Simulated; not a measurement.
input.yaml

```yaml
crystal:
  periodic: [false, false, false]
  atoms:
    - { symbol: O, position_ang: [-0.343414, 1.88755, -0.766238] }
    - { symbol: Se, position_ang: [1.019182, 0.69929, -0.729502] }
    - { symbol: O, position_ang: [0.572268, -0.249476, 0.744093] }
    - { symbol: S, position_ang: [-0.566963, -1.499133, 0.620794] }
    - { symbol: H, position_ang: [-0.956752, 1.633272, -0.061329] }
    - { symbol: H, position_ang: [0.275679, -2.471491, 0.192172] }
basis:
  gaussian: { orbitals: def2-SVP }
hamiltonian:
  xc: pbe0
  dispersion: d4
phonons: {}
```

Launched with:

```bash
$ dft run input.yaml --threads 1 --pin off --max-ram 2048MiB --backend cpu --events-out ev --progress --plain --runs-dir out
```

Hardware: 1 thread of Intel(R) Xeon(R) Processor @ 2.50GHz (Skylake/Cascade Lake), on a shared host.

Question: Roughly how long does this run take, and how much memory?

Answer: 3.1 min, with a peak of 0.2 GiB, for 0 ionic steps.
